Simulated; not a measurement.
Results of a calculation; reference values are marked as such.
Neutral californium, configuration [Rn] 5f8.5 6d1.5 7s2 (fractional occupations, a model configuration).

Code: a radial shooting solver on a logarithmic mesh with Libxc functionals. Model: Dirac Kohn-Sham, PBE, spin-unpolarised, spherical densities, finite nucleus; open shells are shared between the two j in proportion to 2j + 1; Fermi nuclear charge, rms radius 5.84 fm (estimated from 0.836 A^(1/3) + 0.57 fm).

Energy parts (hartree):
part                       energy
total                 -33075.2472
kinetic                41982.0074
electron-nucleus      -86721.0085
Hartree                12202.5604
exchange-correlation    -538.8065

Orbitals (lengths in bohr, moments of r in powers of bohr):
orbital,occ.,eigenvalue (hartree),<r^2>,<r^4>
1s1/2,2,-4965.360,0.0002182,1.392e-07
2s1/2,2,-950.5713,0.003177,0.00001824
2p1/2,2,-919.9488,0.002152,0.00001018
2p3/2,4,-726.4380,0.003309,0.00002157
3s1/2,2,-244.9332,0.02061,0.0006474
3p1/2,2,-230.6511,0.01836,0.0005409
3p3/2,4,-185.3295,0.02440,0.0009324
3d3/2,4,-162.7204,0.01816,0.0005801
3d5/2,6,-153.8783,0.01974,0.0006749
4s1/2,2,-64.83688,0.09428,0.01272
4p1/2,2,-58.21269,0.09317,0.01271
4p3/2,4,-46.02356,0.1192,0.02064
4d3/2,4,-35.51190,0.1167,0.02086
4d5/2,6,-33.32389,0.1246,0.02373
4f5/2,6,-19.47766,0.1141,0.02273
4f7/2,8,-18.87795,0.1179,0.02417
5s1/2,2,-14.97412,0.3893,0.2116
5p1/2,2,-12.26815,0.4161,0.2459
5p3/2,4,-9.16621,0.5323,0.4031
5d3/2,4,-5.18759,0.6481,0.6294
5d5/2,6,-4.72409,0.6959,0.7273
6s1/2,2,-2.25271,1.854,4.940
6p1/2,2,-1.43616,2.297,7.868
6p3/2,4,-0.92751,3.210,15.72
5f5/2,3.64286,-0.41138,1.500,4.799
5f7/2,4.85714,-0.34655,1.604,5.663
7s1/2,2,-0.18127,15.11,361.0
6d3/2,0.6,-0.09996,9.901,206.1
6d5/2,0.9,-0.07480,12.04,315.1

The highest occupied level is 6d5/2 at -2.035 eV. Summed over all electrons, <r^2> = 95.99 bohr^2, which gives a Langevin (diamagnetic) susceptibility term of -76 x 10^-6 cm^3/mol. The electron density at the nucleus is 1.028e+07 e/bohr^3.

Time and hardware: the calculation behind this took 0.21 s on one thread (processor not recorded).
